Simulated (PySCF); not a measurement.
C₂H₄BN₃, SMILES NB1N=CC=N1. Atoms are numbered in the order given.

```xyz
10

N      0.0000     0.0000     2.0609
B      0.0000     0.0000     0.6783
N      0.0000     1.2447    -0.1646
C      0.0000     0.7664    -1.3489
C      0.0000    -0.7664    -1.3489
N      0.0000    -1.2447    -0.1646
H      0.0000    -0.8571     2.6019
H      0.0000     0.8571     2.6019
H      0.0000     1.3803    -2.2647
H      0.0000    -1.3803    -2.2647
```
Charge 0, spin multiplicity 1.

Geometry: B3LYP-D3(BJ)/def2-SVP. The structure was generated by enumeration, and PubChem lists no compound with its InChIKey, so it may never have been made. One conformer was computed; it need not be the lowest.

Method: PySCF with PBE/def2-TZVP.

ESP charges are fitted to the potential on shells at 1.4 to 2.0 van der Waals radii. Atomic charges (e):

```json
[
 {"atom": "N1", "ESP fit": "-1.09", "Mulliken": "-0.37", "meta-Löwdin": "-0.39", "Löwdin": "0.13", "IAO": "-0.50"},
 {"atom": "B2", "ESP fit": "___", "Mulliken": "0.16", "meta-Löwdin": "0.25", "Löwdin": "-0.84", "IAO": "0.38"},
 {"atom": "N3", "ESP fit": "___", "Mulliken": "-0.22", "meta-Löwdin": "-0.32", "Löwdin": "0.21", "IAO": "-0.38"},
 {"atom": "C4", "ESP fit": "___", "Mulliken": "-0.03", "meta-Löwdin": "0.01", "Löwdin": "-0.17", "IAO": "0.00"},
 {"atom": "C5", "ESP fit": "___", "Mulliken": "-0.03", "meta-Löwdin": "0.01", "Löwdin": "-0.17", "IAO": "0.00"},
 {"atom": "N6", "ESP fit": "___", "Mulliken": "-0.22", "meta-Löwdin": "-0.32", "Löwdin": "0.21", "IAO": "-0.38"},
 {"atom": "H7", "ESP fit": "0.43", "Mulliken": "0.25", "meta-Löwdin": "0.26", "Löwdin": "0.19", "IAO": "0.29"},
 {"atom": "H8", "ESP fit": "0.43", "Mulliken": "0.25", "meta-Löwdin": "0.26", "Löwdin": "0.19", "IAO": "0.29"},
 {"atom": "H9", "ESP fit": "0.07", "Mulliken": "0.11", "meta-Löwdin": "0.12", "Löwdin": "0.13", "IAO": "0.15"},
 {"atom": "H10", "ESP fit": "0.07", "Mulliken": "0.11", "meta-Löwdin": "0.12", "Löwdin": "0.13", "IAO": "0.15"}
]
```

**Question.** Complete the blanks. (Estimate from the structure and the level; the computed values follow.)

**Answer.** 
- B2, ESP fit: 1.08
- N3, ESP fit: -0.68
- C4, ESP fit: 0.18
- C5, ESP fit: 0.18
- N6, ESP fit: -0.68

Computed Mayer and Wiberg (Löwdin basis) orders of the bonds:
```json
[
 {"bond": "N1–B2", "Mayer": "1.45", "Wiberg": "1.88"},
 {"bond": "B2–N3", "Mayer": "1.10", "Wiberg": "1.33"},
 {"bond": "N3–C4", "Mayer": "1.90", "Wiberg": "2.19"},
 {"bond": "C4–C5", "Mayer": "0.92", "Wiberg": "1.14"},
 {"bond": "B2–N6", "Mayer": "1.10", "Wiberg": "1.33"},
 {"bond": "C5–N6", "Mayer": "1.90", "Wiberg": "2.19"},
 {"bond": "N1–H7", "Mayer": "0.90", "Wiberg": "0.88"},
 {"bond": "N1–H8", "Mayer": "0.90", "Wiberg": "0.88"},
 {"bond": "C4–H9", "Mayer": "0.93", "Wiberg": "0.87"},
 {"bond": "C5–H10", "Mayer": "0.93", "Wiberg": "0.87"}
]
```
